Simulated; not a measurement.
`[F][Ta]([F])([F])([F])[F]` + `CN(C)B(O)F` → `[OH][Ta]([F])([F])([F])[F]` + `CN(C)B(F)F`  (redistribution)

Calculated with an electronic-structure code (gas phase, PBE0-D4/def2-TZVP geometries, no zero-point term in ΔE). CCSD(T)/CBS adds triple-zeta CCSD(T) − MP2 to the extrapolated MP2 energy (def2 sets, frozen cores). Functionals use def2-TZVPP. Elements past krypton have def2 core potentials. For Ta outer-core shells are correlated without core-valence functions, which leaves a few kJ/mol of doubt a bond. Each species was taken in one conformer, which may not be the lowest.

Is it downhill or uphill in electronic energy at CCSD(T)/CBS, and by how much? (An estimate is asked.)

Computed: Nearly level: ΔE = -0.2 kcal/mol.

What do these levels give: PBE, revPBE, PBE0, CCSD/def2-TZVPP, HF/CBS(def2), CCSD/CBS(def2)? (Estimate.)

The calculation gave: PBE 1.4, revPBE 1.6, PBE0 0.5, CCSD/def2-TZVPP -0.4, HF/CBS(def2) -0.5, CCSD/CBS(def2) -0.5 kcal/mol.

Largest T1 diagnostic among the species: 0.018.

At CCSD(T), def2-SVP lies −1.1 kcal/mol from the extrapolated value and def2-TZVPP +0.1 kcal/mol. From BLYP to BHLYP (50 % exact exchange), in def2-TZVPP and without D4, ΔE moves by −1.4 kcal/mol. Leaving LDA and LC-ωPBE aside and taking each functional with its dispersion term where it has one, the values, not all of them listed here, spread over 2.8 kcal/mol, from BHLYP-D4 to revPBE-D4. LDA lies −1.0 kcal/mol from PBE without D4.

Wall-clock times of runs on species here (6 to 13 atoms): revPBE-D4/def2-TZVPP single point (4 runs), 1.1 to 13 s each on 2 to 4 threads, plus one NVIDIA H100 GPU for one of the runs; CCSD(T)/def2-TZVPP single point (4 runs), 15 s to 5.6 min each on 2 to 4 threads, plus one NVIDIA H100 GPU for one of the runs. They ran on various AMD EPYC, Arm Neoverse and Intel Xeon processors. The hosts and some GPUs were shared, so the times are rough. The program was a development build.
